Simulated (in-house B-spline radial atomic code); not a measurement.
Configurations of Hs+, with energies counted from [Rn] 5f14 (6d3/2)4 (6d5/2)1 7s2. Computed with a B-spline radial code for spherical atoms: Dirac-Hartree-Fock, average of each configuration as written, Fermi nucleus of rms radius 5.96664 fm. Energies include first-order Breit, QED and recoil terms.

Occupations are held fixed; configurations that lie above the ionisation limit could autoionise.

```json
{"configuration": "[Rn] 5f14 (6d3/2)1 (6d5/2)4 7s2", "E - E(ref) (eV)": "5.3258", "highest orbital": "7s1/2", "its <r> (bohr)": "2.666"}
{"configuration": "[Rn] 5f14 (6d3/2)4 7s2 (7g9/2)1", "E - E(ref) (eV)": "15.331", "highest orbital": "7g9/2", "its <r> (bohr)": "31.72"}
{"configuration": "[Rn] 5f14 (6d3/2)3 (6d5/2)2 7s1 (11g7/2)1", "E - E(ref) (eV)": "18.976", "highest orbital": "11g7/2", "its <r> (bohr)": "85.7"}
{"configuration": "[Rn] (5f5/2)6 (5f7/2)7 (6d3/2)1 (6d5/2)4 7s2 (9p3/2)1", "E - E(ref) (eV)": "60.817", "highest orbital": "9p3/2", "its <r> (bohr)": "14.46"}
```

**Question.** Order these further configurations by energy, lowest first.
A. [Rn] 5f14 (5g9/2)1 (6d5/2)5 7s1
B. [Xe] 4f14 5d10 5f14 6s2 (6p1/2)2 (6p3/2)3 (6d3/2)2 (6d5/2)3 7s2 (10g9/2)1
C. [Rn] 5f14 (6d3/2)2 (6d5/2)2 7s2 (11g9/2)1
D. [Xe] 4f14 (5d3/2)3 (5d5/2)6 5f14 6s2 6p6 (6d5/2)6 7s2
E. [Rn] (5f5/2)6 (5f7/2)7 (6d3/2)2 (6d5/2)3 7s2 (11p3/2)1

**Answer.** C (20.397 eV), A (22.228 eV), E (60.197 eV), B (61.509 eV), D (251.43 eV).

Timing: 10 timed runs behind this took 2.2 to 11 s of wall time each (median 5.6 s), on one thread (processor not recorded).
